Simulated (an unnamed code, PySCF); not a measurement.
Torsion H5–O1–B2–Se4 in BClH2OSe (SMILES OB(Cl)[SeH]); at each angle all else is relaxed with GFN2-xTB, and the levels are single points there.
Geometry at 180° (charge 0, multiplicity 1):
| atom | x (Å) | y (Å) | z (Å) |
|---|---|---|---|
| O | -0.8708 | -0.6681 | -0.4473 |
| B | -0.6548 | 0.5546 | 0.0296 |
| Cl | -1.5273 | 1.2228 | 1.3752 |
| Se | 0.7066 | 1.5978 | -0.8531 |
| H | -1.5359 | -1.2309 | -0.0471 |
| H | 1.0483 | 0.5881 | -1.8166 |

On the grid 0° to 330°, 90° is the highest and 180° the lowest point at MP2/CBS(def2-TZVPP, def2-QZVPP) + ΔCCSD(T)/def2-TZVPP.

Correlated levels freeze the cores. Filled d and f shells under p-block atoms count as core. CBS(a, b) extrapolates the correlation energy as X⁻³ and adds the Hartree–Fock energy of set b.

Programs: the unnamed code with Gaussian orbitals; PySCF for the dispersion terms. Values without a source in brackets are computed.

PBE/def2-TZVPP gives 388.2 meV for the energy at 90° less that at 180°.

Predict the shift from PBE, with its sign, for: PBE-D3(BJ)/def2-TZVPP, r2SCAN/def2-TZVPP, PBE0/def2-TZVPP, wB97M-V/def2-TZVPP, MP2/CBS(def2-TZVPP, def2-QZVPP), MP2/CBS(def2-TZVPP, def2-QZVPP) + ΔCCSD(T)/def2-TZVPP.

PBE-D3(BJ)/def2-TZVPP 0.6; r2SCAN/def2-TZVPP 8.6; PBE0/def2-TZVPP 11.2; wB97M-V/def2-TZVPP 24.5; MP2/CBS(def2-TZVPP, def2-QZVPP) 32.8; MP2/CBS(def2-TZVPP, def2-QZVPP) + ΔCCSD(T)/def2-TZVPP 31.7 meV. 6 of 6 lie above PBE; the widest gap is to MP2/CBS(def2-TZVPP, def2-QZVPP).
